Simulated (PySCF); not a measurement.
**Hg(II) with different ligands**

Computed with PySCF 2.14.0, PBE0, def2-SVP on the ligands, density fitting, scalar-relativistic core potentials, no spin-orbit coupling, vacuum. The metal has def2-SVP with ECP60. Each complex is relaxed within the symmetry of a template of the same shape. Distances are means of the shortest metal–ligand contacts, charges and spins Mulliken's; removal energies are rigid, with the ligand's formal charge and no counterpoise, so too large; for an anion taken off a cation in vacuum most of it is the attraction of opposite charges, and multiply charged cations can part far more cheaply with an electron moved from ligand to metal. Ligands: NC cyanide bound by N.

```csv
complex,point group,M–first ligand (Å),charge on M (e),dipole (D),HOMO–LUMO gap (eV),removal of one first-named ligand (eV),"strongest infrared band, degenerate modes summed (cm⁻¹)",unstable modes (below −25 cm⁻¹)
Hg(NC)2,D∞h,1.955,0.77,0.00,7.28,9.94,2205,0
Hg(SH)2,C2,2.344,0.36,1.29,5.93,9.98,372,0
Hg(OCH3)2,C2,1.968,0.68,1.78,6.10,10.74,–,not given
HgI2,D∞h,2.608,0.40,0.00,4.80,8.43,229,0
Hg(CH3)2,D3h,2.104,0.46,0.00,7.29,11.19,–,1 (soft)
HgH2,D∞h,1.656,0.27,0.00,7.48,11.64,1927,0
```

Question: A further member has point group D∞h, M–first ligand (Å) 1.917, charge on M (e) 0.87, dipole (D) 0.00, HOMO–LUMO gap (eV) 7.71, removal of one first-named ligand (eV) 12.44, strongest infrared band, degenerate modes summed (cm⁻¹) 670, unstable modes (below −25 cm⁻¹) 0. Which complex is it?

Answer: HgF2. Other answers can fit too; this one was computed.

Members with unstable modes aren't minima as they stand: saddle points kept by symmetry or, where the modes are soft, flat surfaces and noise. Moved off a saddle point of the template and relaxed again: Hg(OCH3)2. One start shape was tried for each, so a minimum needn't be the lowest isomer.

Timing: 27 timed runs behind this (inputs of 3 to 11 atoms) took 0.2 s to 2.9 min of wall time each (median 5 s), on 2 threads of various Arm Neoverse and Intel Xeon processors. The hosts were shared with other jobs, which can slow a run.
